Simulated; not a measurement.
A set of 12 reactions (redistribution), with CCSD(T)/CBS values in kJ/mol:

```csv
reaction,ΔE
`[CH3][SnH2][SiH2]N` + `C[SiH2]B(F)S` → `[CH3][SnH2][SiH2]S` + `C[SiH2]B(N)F`,-72.1
`[SiH3][SiH2][GeH2][SiH2][GeH3]` + `[AlH2][SiH2][SiH2][SiH3]` → `[AlH2][SiH2][GeH3]` + `[SiH3][SiH2][SiH2][GeH2][SiH2][SiH3]`,8.3
`C=C[Si](C)(F)Cl` + `[F][SnH2][CH2]Cl` → `C=C[Si](F)(Cl)Cl` + `C[CH2][SnH2][F]`,-116.4
`N[SiH2][SeH]` + `O=COC[SiH2]S` → `S[SiH2]C[SeH]` + `N[SiH2]OC=O`,-84.2
`C[Se][SiH2]S` + `CO[SiH2][SiH3]` → `CO[SiH2][Se]C` + `[SiH3][SiH2]S`,-6.1
`[NH]=[W](=[NH])([OH])[Cl]` + `CC(C)[O][Cd][NH2]` → `[NH]=[W](=[NH])([NH2])[Cl]` + `CC(C)[O][Cd][OH]`,4.7
`[Br][GeH2][Br]` + `B1CCO1` → `[GeH3][Br]` + `BrB1CCO1`,-7.7
`[SH][In]([SH])[SH]` + `C=C[Si](N)(O)O` → `[NH2][In]([SH])[SH]` + `C=C[Si](O)(O)S`,82.7
`[SiH3][O][SnH3]` + `C[SiH2][GeH3]` → `C[SiH2][SnH3]` + `[SiH3][O][GeH3]`,-8.6
`[SiH3][SiH2][GeH2][SiH2][GeH3]` + `O[SiH2]O` → `[GeH3][SiH2][GeH3]` + `O[SiH2]O[SiH2][SiH3]`,-61.3
`C#[C][GaH][CH3]` + `C[CH2][SnH3]` → `C[CH2][GaH][CH3]` + `C#[C][SnH3]`,24.5
`[CH3][GeH]1[SiH2][SiH2]1` + `OBOCF` → `[SiH2]1[SiH2][GeH2]1` + `CB(O)OCF`,-19.4
```

Isolated molecules relaxed with PBE0-D4/def2-TZVP; ΔE leaves out vibrations. CCSD(T)/CBS is the MP2 limit (def2-TZVPP, def2-QZVPP) plus CCSD(T) − MP2 in def2-TZVPP, frozen cores. DFT in def2-TZVPP. B3LYP here is the variant with VWN-RPA as its local correlation; programs differ in this. Elements past krypton have def2 core potentials. For Br, Cd, Ga, Ge, In, Se, Sn, W outer-core shells are correlated without core-valence functions, which leaves a few kJ/mol of doubt a bond. Scalar relativity is left out up to krypton. One conformer a species, not always the lowest. Close contacts that the SMILES don't draw, and that count in the energies: H···Al 2.01 Å in `[AlH2][SiH2][SiH2][SiH3]`.

Task: Give the mean, mean absolute and largest difference (level minus CCSD(T)/CBS, kJ/mol) for: PBE-D4, PBE0-D4, B3LYP-D4, ωB97X-V, PBE, PBE0, B3LYP, MP2/def2-TZVPP, SCS-MP2/def2-TZVPP, CCSD/def2-TZVPP, MP2/def2-QZVPP, SCS-MP2/def2-QZVPP, HF/CBS(def2), CCSD/CBS(def2). (An estimate is asked.)

Result: The calculation gave: 
```
             level  mean  mean absolute  largest
            PBE-D4   3.9            5.3     18.8
           PBE0-D4   2.3            4.1     12.7
          B3LYP-D4   0.9            3.1      6.4
           ωB97X-V   0.1            2.6      5.7
               PBE   3.6            4.9     18.8
              PBE0   2.1            3.9     12.7
             B3LYP   0.4            4.3    -13.3
    MP2/def2-TZVPP  -0.9            3.1     -8.5
SCS-MP2/def2-TZVPP  -1.4            3.6     -9.8
   CCSD/def2-TZVPP  -1.1            2.6     -6.4
    MP2/def2-QZVPP  -0.9            2.3     -7.5
SCS-MP2/def2-QZVPP  -1.6            3.1    -10.8
      HF/CBS(def2)  -4.3           10.1    -42.3
    CCSD/CBS(def2)  -0.9            1.7     -5.3
```

The largest T1 diagnostic in the set is 0.020, for `[NH]=[W](=[NH])([OH])[Cl]` (customary mark 0.02).

CCSD(T)/CBS is a level of theory with its own doubt, and the functionals carry their triple-zeta basis error, so these figures describe this set and don't rank the functionals.

Wall times of runs on species here (5 to 20 atoms): PBE-D4/def2-TZVPP single point (47 runs), 0.75 to 11 s each on 2 to 4 threads, plus one NVIDIA H100 GPU for 9 of the runs; B3LYP-D4/def2-TZVPP single point (47 runs), 1.1 to 15 s each on 2 to 4 threads, plus one NVIDIA H100 GPU for 9 of the runs; wB97X-V/def2-TZVPP single point (47 runs), 2.3 to 17 s each on 2 to 4 threads, plus one NVIDIA H100 GPU for 9 of the runs; MP2/def2-QZVPP single point (46 runs), 3.2 to 34 s each on 2 to 4 threads, plus one NVIDIA H100 GPU for 9 of the runs; PBE0-D4/def2-TZVP relaxation (47 runs), 4.6 to 92 s each on 2 to 4 threads, plus one NVIDIA H100 GPU for 9 of the runs; PBE0-D4/def2-TZVP vibrational analysis (32 runs), 21 s to 4 min each on 2 to 4 threads, plus one NVIDIA H100 GPU for 2 of the runs. They ran on various AMD EPYC, Arm Neoverse and Intel Xeon processors (where recorded). Some hosts and some GPUs were shared, so the times are rough. The program was a development build.
